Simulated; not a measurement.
A set of 12 reactions (hydrogen abstraction), with CCSD(T)/CBS values in kJ/mol:

```
                                                    reaction      ΔE
                     `CO[SiH](F)S` + H• → `CO[Si](F)S`• + H₂   -43.2
   `[SiH3]N[SiH2]Cl` + `[SiH3]`• → `[SiH2]N[SiH2]Cl`• + SiH₄     0.1
     `[GeH3][SeH]` + `F[C](F)F`• → `[GeH2][SeH]`• + `FC(F)F`  -110.5
                    `C1CC1` + `[SiH3]`• → `[CH]1CC1`• + SiH₄    81.5
 `O=C=[N][SnH3]` + `F[C](F)F`• → `O=C=[N][SnH2]`• + `FC(F)F`  -141.1
                     `[Cl][SbH2]` + Cl• → `[Cl][SbH]`• + HCl  -160.3
                   `N=O` + `F[C](F)F`• → `[N]=O`• + `FC(F)F`  -252.8
                `O=C=[N][SnH3]` + H• → `O=C=[N][SnH2]`• + H₂  -122.8
                 `[Cl][SbH2]` + `[OH]`• → `[Cl][SbH]`• + H₂O  -239.3
     `O[Si](O)(F)O[SiH3]` + F• → `O[Si](O)(F)O[SiH2]`• + H–F  -181.2
        `[NH2][GaH][OH]` + `[CH3]`• → `[NH2][Ga][OH]`• + CH₄   -93.7
`O[Si](O)(F)O[SiH3]` + `[OH]`• → `O[Si](O)(F)O[SiH2]`• + H₂O  -114.8
```

Computed with an electronic-structure code on PBE0-D4/def2-TZVP structures; ΔE is electronic, products minus reactants. CBS: MP2 limit from def2 TZ/QZ plus the TZ coupled-cluster correction, frozen cores. This one scheme is used for every species, atoms too. Functionals use def2-TZVPP. B3LYP here is the variant with VWN-RPA as its local correlation; programs differ in this. Open shells (•) are unrestricted, without spin–orbit coupling. Spin–orbit coupling would lower the free atoms: a little for Cl, F. Elements past krypton have def2 core potentials. For Ga, Ge, Sb, Se, Sn outer-core shells are correlated without core-valence functions, so the limit isn't a true one: a few kJ/mol of doubt a bond, and 10 to 20 or more in all where bonds break to atoms. Scalar relativity is left out up to krypton. One conformer a species, not always the lowest.

Question: Give the mean, mean absolute and largest difference (level minus CCSD(T)/CBS, kJ/mol) for: PBE-D4, r2SCAN-D4, PBE0-D4, ωB97X-V, ωB97M-V, B2PLYP, PBE, PBE0, B3LYP, HF/def2-TZVPP, CCSD/def2-TZVPP, CCSD(T)/def2-TZVPP, MP2/def2-QZVPP, MP2/CBS(def2). (Estimate.)

Answer: the program gave:
```
             level  mean  mean absolute  largest
            PBE-D4  -8.1           11.7    -26.3
         r2SCAN-D4  -2.1            7.4    -16.2
           PBE0-D4  -0.6            4.0    -13.3
           ωB97X-V   4.5            7.2     15.3
           ωB97M-V  -1.2            6.0     12.7
            B2PLYP  -1.6            3.9    -10.6
               PBE  -8.5           12.0    -26.4
              PBE0  -0.9            4.1    -14.1
             B3LYP  -3.3            7.5    -20.9
     HF/def2-TZVPP  31.4           36.8    105.8
   CCSD/def2-TZVPP   4.9            5.9     19.0
CCSD(T)/def2-TZVPP   2.7            4.1     11.6
    MP2/def2-QZVPP  -5.6           11.1    -23.6
     MP2/CBS(def2)  -6.6           11.9    -28.0
```

The largest T1 diagnostic in the set is 0.024, for `[N]=O`• (customary mark 0.045).

CCSD(T)/CBS is a level of theory with its own doubt, and the functionals carry their triple-zeta basis error, so these figures describe this set and don't rank the functionals.

Wall times of runs on species here (2 to 11 atoms): PBE-D4/def2-TZVPP single point (29 runs), 0.1 to 17 s each on 2 to 4 threads; r2SCAN-D4/def2-TZVPP single point (29 runs), 0.2 to 12 s each on 2 to 4 threads; wB97X-V/def2-TZVPP single point (29 runs), 0.15 to 23 s each on 2 to 4 threads; wB97M-V/def2-TZVPP single point (29 runs), 0.15 to 28 s each on 2 to 4 threads; MP2/def2-QZVPP single point (15 runs), 3.7 to 43 s each on 2 to 4 threads, plus one NVIDIA H100 GPU for 2 of the runs; PBE0-D4/def2-TZVP vibrational analysis (27 runs), 0.15 s to 3.5 min each on 2 to 4 threads. They ran on various AMD EPYC, Arm Neoverse and Intel Xeon processors (where recorded). Some hosts and some GPUs were shared with other jobs. The program was a development build.
